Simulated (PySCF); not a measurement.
Compound: C₃H₈AsF.
SMILES with atom numbers: `[CH3:1][C@H:2]([AsH2:3])[CH2:4][F:5]` (hydrogens: H6, H7, H8 on C1; H9 on C2; H10, H11 on As3; H12, H13 on C4)

Geometry (PBE0-D3(BJ)/def2-SVP, Å), atoms numbered from 1 in this order:
```xyz
13
C3H8AsF angstrom
C     -0.8346   -1.0583    0.3818
C     -0.1487   -0.1287   -0.6062
As     1.8385   -0.3244   -0.6697
C     -0.4895    1.3247   -0.3567
F      0.0077    1.7276    0.8621
H     -0.5774   -2.1110    0.1975
H     -0.5358   -0.8102    1.4112
H     -1.9324   -0.9604    0.3181
H     -0.4724   -0.3613   -1.6362
H      1.7947   -1.8287   -0.9260
H      2.0171   -0.5287    0.8299
H     -1.5853    1.4694   -0.3418
H     -0.0607    1.9766   -1.1373
```

Computed with PySCF, PBE0-D3(BJ)/def2-SVP geometry optimisation, gas phase.

Masses are those of the commonest isotopes; rigid-rotor values at the optimised geometry. The values belong to one conformer with, in the numbering `[CH3:1][C@H:2]([AsH2:3])[CH2:4][F:5]`, C1–C2–As3–H 54° and -39°, C1–C2–C4–F5 65°.

Task: What are A, B and C (MHz)?

Result: Ia = 112.57, Ib = 255.51, Ic = 316.29 u·Å²; 505379 MHz·u·Å²/I gives A = 4489, B = 1978, C = 1598 MHz.

Task: Classify the top.

Result: An asymmetric top. Ray's parameter κ = (2B − A − C)/(A − C) = -0.737; −1 is the prolate and +1 the oblate limit.

Task: What does the inertial defect say?

Result: Not planar: Δ = Ic − Ia − Ib = -51.79 u·Å². For a rigid frame Δ = −2 Σ m c², so Σ m c² = 25.90 u·Å² lies off the ab plane: 9.97 from hydrogen and 15.92 from heavier atoms. The atom farthest from that plane is 1.55 Å away.

Task: Give the other two planar moments, Paa and Pbb, and the rms extents of the mass along the axes.

Result: Paa = Σ m a² = (Ib + Ic − Ia)/2 = 229.61 and Pbb = Σ m b² = (Ia + Ic − Ib)/2 = 86.68 u·Å². With the mass M = 137.98 u, the rms extents √(P/M) along a, b and c are 1.29, 0.79, 0.43 Å.

Task: Where do the levels up to J = 5 lie, in cm⁻¹?

Result: Above 0(0,0):
J = 1: 1(0,1) 0.1193, 1(1,1) 0.2030, 1(1,0) 0.2157
J = 2: 2(0,2) 0.3565, 2(1,2) 0.4289, 2(1,1) 0.4670, 2(2,1) 0.7183, 2(2,0) 0.7196
J = 3: 3(0,3) 0.7091, 3(1,3) 0.7669, 3(1,2) 0.8429, 3(2,2) 1.0761, 3(2,1) 1.0827, 3(3,1) 1.5275, 3(3,0) 1.5275
J = 4: 4(0,4) 1.1736, 4(1,4) 1.2163, 4(1,3) 1.3424, 4(2,3) 1.5522, 4(2,2) 1.5713, 4(3,2) 2.0070, 4(3,1) 2.0076, 4(4,1) 2.6356, 4(4,0) 2.6356
J = 5: 5(0,5) 1.7469, 5(1,5) 1.7759, 5(1,4) 1.9637, 5(2,4) 2.1456, 5(2,3) 2.1878, 5(3,3) 2.6071, 5(3,2) 2.6095, 5(4,2) 3.2349, 5(4,1) 3.2350, 5(5,1) 4.0432, 5(5,0) 4.0432

Task: Which types of transition are allowed, and where do some lines up to J = 5 fall?

Result: The dipole components are |μa| = 0.39 D, |μb| = 1.48 D, |μc| = 1.22 D. The squared components, which scale the intensities, stand as 0.07 : 1.00 : 0.68 (a : b : c). Some of the stronger lines:

| type | branch | J(Ka,Kc) | MHz | lower level (cm⁻¹) |
| --- | --- | --- | --- | --- |
| c | Q | 3(1,3) ← 3(0,3) | 1734 | 0.709 |
| c | Q | 4(2,3) ← 4(1,3) | 6288 | 1.342 |
| b | Q | 5(1,4) ← 5(0,5) | 6499 | 1.747 |
| b | R | 3(0,3) ← 2(1,2) | 8399 | 0.429 |
| b | R | 2(1,2) ← 1(0,1) | 9283 | 0.119 |
| b | R | 4(0,4) ← 3(1,3) | 12193 | 0.767 |
| b | R | 3(1,3) ← 2(0,2) | 12305 | 0.356 |
| c | R | 3(1,2) ← 2(0,2) | 14583 | 0.356 |
| b | R | 2(2,1) ← 1(1,0) | 15066 | 0.216 |
| b | R | 4(1,4) ← 3(0,3) | 15205 | 0.709 |
| b | R | 5(1,5) ← 4(0,4) | 18056 | 1.174 |
| c | R | 3(2,2) ← 2(1,2) | 19402 | 0.429 |
| b | R | 3(2,1) ← 2(1,2) | 19599 | 0.429 |
| b | R | 5(2,4) ← 4(1,3) | 24078 | 1.342 |
| b | R | 3(3,1) ← 2(2,0) | 24219 | 0.720 |
| c | Q | 5(5,1) ← 5(4,1) | 24230 | 3.235 |
| c | R | 5(2,3) ← 4(1,3) | 25342 | 1.342 |
| c | R | 5(2,4) ← 4(1,4) | 27860 | 1.216 |
| b | R | 5(2,3) ← 4(1,4) | 29125 | 1.216 |
| b | R | 5(3,3) ← 4(2,2) | 31053 | 1.571 |
| c | R | 4(4,1) ← 3(3,1) | 33221 | 1.527 |
| b | R | 5(4,2) ← 4(3,1) | 36795 | 2.008 |
| b | R | 5(5,1) ← 4(4,0) | 42199 | 2.636 |
| c | R | 5(5,0) ← 4(4,0) | 42199 | 2.636 |
| c | R | 5(5,1) ← 4(4,1) | 42199 | 2.636 |
| b | R | 5(5,0) ← 4(4,1) | 42199 | 2.636 |

Task: Estimate the classical rotational partition function at 25 K, 298.15 K and 500 K.

Result: Point group C1, symmetry number σ = 1; q = (√π/σ)·√((kT/h)³/(ABC)), k/h = 20836.6 MHz/K: 5590 at 25 K, 230000 at 298.15 K, 500000 at 500 K.

No frequency check. Zero-point vibration and centrifugal distortion are left out. A rigid rotor knows nothing of internal rotation, which can split or shift real lines. Quadrupole hyperfine structure (75As) is left out.

Run time: the PBE0-D3(BJ)/def2-SVP geometry optimisation behind this (13 atoms in its input) took 46 s of wall time on one thread (processor not recorded).
